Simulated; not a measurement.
The gradient vanishes at this geometry of [H3O2]+ (point group Cs).

```xyz
5

O      0.7872    -0.2953     0.4248
O     -0.4239     0.1651    -0.2473
H      1.4337    -0.1897    -0.3087
H     -0.7461     0.9164     0.3091
H     -1.0510    -0.5964    -0.1780
```
Charge +1, spin multiplicity 1.

### Question
A frequency calculation with frozen-core CCSD(T)/def2-TZVP, restricted follows. What does it show?

### Answer
Minimum. Modes (cm⁻¹): 425, 857, 1044, 1161, 1462, 1631 (the lowest ones).
